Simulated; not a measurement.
Task: Isoelectronic series with 18 electrons, all held in the configuration [Ar], which need not be the ground one along the series. All-electron calculation, Dirac Kohn-Sham, PBE, spin-unpolarised, spherical densities, point nucleus. Program: a radial shooting solver on a logarithmic mesh with Libxc functionals. Total energies (hartree) and mean radii <r> (bohr):

ion,E (hartree),3p3/2,3p1/2,3s1/2
Ar,-529.23208,1.668,1.657,1.406
Sc3+,-762.42608,1.132,1.125,1.056
Cr6+,-1040.95371,0.8740,0.8678,0.8457
Co9+,-1365.06427,0.7157,0.7097,0.7062
Zn12+,-1735.14913,0.6073,0.6011,0.6063
As15+,-2151.69333,0.5278,0.5215,0.5311
Kr18+,-2615.26492,0.4670,0.4603,0.4722
Mo24+,-3686.17631,0.3795,0.3722,0.3859
Rh27+,-4295.07741,0.3470,0.3393,0.3531
Cd30+,-4954.14077,0.3195,0.3115,0.3252
Sb33+,-5664.39576,0.2960,0.2876,0.3012
Xe36+,-6426.98795,0.2757,0.2669,0.2802
La39+,-7243.1912,0.2579,0.2487,0.2616
Nd42+,-8114.4220,0.2422,0.2326,0.2452
Eu45+,-9042.2565,0.2282,0.2182,0.2304
Tm51+,-11074.9634,0.2045,0.1935,0.2051
Hf54+,-12183.9880,0.1943,0.1828,0.1940
Re57+,-13357.9842,0.1850,0.1730,0.1839
Pt60+,-14599.7228,0.1765,0.1640,0.1746
Tl63+,-15912.3376,0.1687,0.1556,0.1659
Po66+,-17299.3907,0.1615,0.1479,0.1579
Fr69+,-18764.9548,0.1549,0.1406,0.1504

Estimate the row of Dy48+.

Result: E (hartree) -10028.4504; 3p3/2 0.2157; 3p1/2 0.2052; 3s1/2 0.2171.

Run times: 23 timed runs behind this took 0.04 to 0.05 s of wall time each (median 0.04 s), on one thread (processor not recorded).
